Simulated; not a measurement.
Input for the program:
Input:
```yaml
crystal:
  periodic: [false, false, false]
  atoms:
    - {symbol: F, position_ang: [0.00000000, 0.00000000, 0.00000000]}
basis:
  gaussian:
    orbitals: 6-31G*
magnetization: {spin_polarized: true, initial_magnetization: 1}
correlation: {method: bccd_t}
```

What coupled-cluster correlation energy (without the perturbative part) does BCCD(T)/6-31G* run with an electronic-structure code give?

-0.1325 Eh

Estimate the total energy that BCCD(T)/6-31G* returns for this input.

-198.997787 Ry

Predict the number of basis functions from BCCD(T)/6-31G*.

15
